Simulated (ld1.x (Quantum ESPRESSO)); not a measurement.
## LDA (PZ) PAW dataset for Pb, scalar-relativistic all-electron reference.

* Element: Pb (Z = 82)
* Generator: ld1.x (Quantum ESPRESSO) 7.5
* Type: PAW
* Functional: LDA (PZ)
* Relativity: scalar-relativistic
* Frozen core: [Xe] 4f14 5d10
* Valence charge: 4
* Reference configuration: 6s2 6p2
* Partial waves: 6s (bound): rcut 2.05, rcutus 2.30 bohr; 6s channel at -0.45 Ry: rcut 2.05, rcutus 2.30 bohr; 6p (bound): rcut 2.75, rcutus 3.05 bohr; 6p channel at 0.15 Ry: rcut 2.75, rcutus 3.05 bohr
* Local potential: all-electron potential smoothed inside 3.00 bohr (lloc = -2)
* Core correction: a·sin(br)/r model core, default radius (ld1.x builds one for every PAW set, though the input has nlcc=.false.)
* Augmentation charge: PSQ, radius 1.75 bohr

All-electron outer shells of the reference configuration (LDA (PZ), scalar-relativistic, ld1.x):

```csv
shell,level (eV),outermost node (bohr),outermost maximum (bohr)
5p,-85.96,0.49,0.88
5d,-21.29,0.52,1.07
6s,-12.32,1.01,1.95
6p,-3.71,1.18,2.63
```

Results:

```
Cutoffs needed                            : 6 Ry and 8 Ry (the cutoffs (Ry, on a coarse ladder) from which the occupation-weighted sum of valence levels, in a spherical-Bessel basis at the reference potential, stays within 10 and 1 mRy of its value at 400 Ry)
Ghost test                                : no extra level below or beside the all-electron valence levels (s, p, d, f tested) (spherical-Bessel basis up to 400 Ry, 20 bohr box)
Configuration tests                       : test run stopped at test 2 of 9 (negative rho)
Lowest eigenvalue of the overlap operator : 0.46 (s channel)
Density cutoff estimated by the generator : 80 Ry
```

Generation and tests took about 1.5 s on one core of a shared server CPU.
